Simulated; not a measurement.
Reactions of `[NH2][Sn]([F])([Cl])[Cl]`.

Isolated molecules relaxed with PBE0-D4/def2-TZVP; ΔE leaves out vibrations. CCSD(T)/CBS is the MP2 limit (def2-TZVPP, def2-QZVPP) plus CCSD(T) − MP2 in def2-TZVPP, frozen cores. This one scheme is used for every species, atoms too. Functionals use def2-TZVPP. Open shells (•) are unrestricted, without spin–orbit coupling. Spin–orbit coupling would lower the free atoms: a little for Cl, F; strongly for Sn. Elements past krypton have def2 core potentials. For Br, Ga, Sn outer-core shells are correlated without core-valence functions, so the limit isn't a true one: a few kJ/mol of doubt a bond, and 10 to 20 or more in all where bonds break to atoms. Scalar relativity is left out up to krypton. One conformer a species, not always the lowest.

```tsv
reaction	ωB97X-V (eV)	PBE0-D4 (eV)	CCSD(T)/CBS(def2) (eV)
`[NH2][Sn]([F])([Cl])[Cl]` + HBr → `[F][Sn]([Cl])([Cl])[Br]` + NH₃	-0.88	-0.94	-0.91
`[NH2][Sn]([F])([Cl])[Cl]` → 2 Cl• + F• + 2 H• + N• + Sn•	22.50	22.10	22.56
`[NH2][Sn]([F])([Cl])[Cl]` + HCl → `[F][Sn]([Cl])([Cl])[Cl]` + NH₃	-0.73	-0.76	-0.72
`[NH2][Sn]([F])([Cl])[Cl]` + H₂ → `[F][SnH]([Cl])[Cl]` + NH₃	-0.20	-0.22	-0.14
`[NH2][Sn]([F])([Cl])[Cl]` + SiH₄ → `[F][Sn]([SiH3])([Cl])[Cl]` + NH₃	-0.40	-0.53	-0.41
`[NH2][Sn]([F])([Cl])[Cl]` + `C#N` → `N#[C][Sn]([F])([Cl])[Cl]` + NH₃	0.10	0.09	0.09
`[NH2][Sn]([F])([Cl])[Cl]` + `N#[C][Ga]([Cl])[Cl]` → `N#[C][Sn]([F])([Cl])[Cl]` + `[NH2][Ga]([Cl])[Cl]`	-0.05	-0.03	-0.08
`[NH2][Sn]([F])([Cl])[Cl]` + H–F → `[F][Sn]([F])([Cl])[Cl]` + NH₃	-0.40	-0.32	-0.31
`[NH2][Sn]([F])([Cl])[Cl]` + HCl → `[NH2][Sn]([Cl])([Cl])[Cl]` + H–F	-0.29	-0.40	-0.38
`[NH2][Sn]([F])([Cl])[Cl]` + H₂ → `[NH2][SnH]([F])[Cl]` + HCl	0.61	0.62	0.67
```

Largest T1 diagnostic: 0.014, for `C#N`.

Wall times of runs on species here (2 to 8 atoms): PBE0-D4/def2-TZVPP single point (18 runs), 0.05 to 10 s each; wB97X-V/def2-TZVPP single point (18 runs), 0.15 to 23 s each; PBE0-D4/def2-TZVP relaxation (18 runs), 0.15 s to 2.3 min each; PBE0-D4/def2-TZVP vibrational analysis (18 runs), 0.15 s to 8.9 min each. They ran on 2 to 4 threads of various AMD EPYC, Arm Neoverse and Intel Xeon processors (where recorded). Some hosts were shared, and the program was a development build.
